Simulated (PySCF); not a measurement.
Species: CH₆B₃N₃O.
SMILES: `O=CN1BNBNB1`

Level of theory: PySCF, TDDFT B3LYP/def2-SVPD, vertical, gas phase, core orbitals frozen in the response. Isolated species at its PBE0-D3(BJ)/def2-SVP geometry (one conformer only).

Broadening: Gaussians 0.5 eV wide at half height, area fixed by f = 4.319×10⁻⁹ ∫ε dν̃. The width is an assumption, not a result. The curve ends short of the highest state used, and states not computed would add to its high-energy end.

| λ (nm) | ε (L mol⁻¹ cm⁻¹) |
| --- | --- |
| 180.5 | 7595 |
| 184.0 | 8785 |
| 187.6 | 12050 |
| 191.2 | 13646 |
| 194.7 | 11774 |
| 198.3 | 7785 |
| 201.8 | 4163 |
| 205.4 | 1793 |
| 209.0 | 650 |
| 212.5 | 210 |
| 216.1 | 58 |
| 219.6 | 15 |
| 223.2 | 3 |
| 226.8 | 1 |
| 230.3 | 1 |
| 233.9 | 3 |
| 237.5 | 6 |
| 241.0 | 11 |
| 244.6 | 19 |
| 248.1 | 26 |
| 251.7 | 33 |
| 255.3 | 38 |
| 258.8 | 38 |
| 262.4 | 35 |
| 265.9 | 30 |
| 269.5 | 23 |
| 273.1 | 17 |
| 276.6 | 11 |
| 280.2 | 7 |
| 283.8 | 4 |
| 287.3 | 2 |
| 290.9 | 1 |
| 294.4 | 1 |
| 298.0 | 0 |
| 301.6 | 0 |
| 305.1 | 0 |

(1) Locate the maxima and give the states behind the curve.

(2) Coming from long wavelengths, where does ε first pass 100 L mol⁻¹ cm⁻¹?

(3) On this curve, what absorbance would a 10⁻⁵ mol/L sample give at 248 nm over a 1 cm path?

Answers

(1) 258 nm (4.81 eV), ε about 38, made up of S1 (100%); 191 nm (6.49 eV), ε about 14000, made up of S4 (91%) (ε in L mol⁻¹ cm⁻¹; maxima over ε = 5, shares over 10%). At its high-energy end, 6.87 eV, the curve is still rising (ε about 7600, from S4 and S8). The states used: S1 4.81 eV (f 0.0007); S2 6.21 eV (f 0.0002); S3 6.31 eV (f 0.027); S4 6.50 eV (f 0.231); S5 6.71 eV (f 0.0001); S6 6.96 eV (f 0.0080); S7 6.99 eV (f 0.0063); S8 7.12 eV (f 0.148); S9 7.28 eV (f 0.0079); S10 7.47 eV (f 0.192).

(2) At about 215 nm (5.78 eV), 0.97 eV above S1.

(3) 248 nm is 4.999 eV, where ε is about 26 L mol⁻¹ cm⁻¹, so A = ε c l ≈ 0.00026 (Beer–Lambert, with the gas-phase spectrum and the assumed width).

All these states lie below the vertical ionisation energy of 10.11 eV (ΔSCF).

Time: 12 min of wall time; peak memory 0.89 GiB. Hardware: an Intel Xeon at 2.50 GHz with one thread, shared host with 64 logical CPUs at a one-minute load of 63.
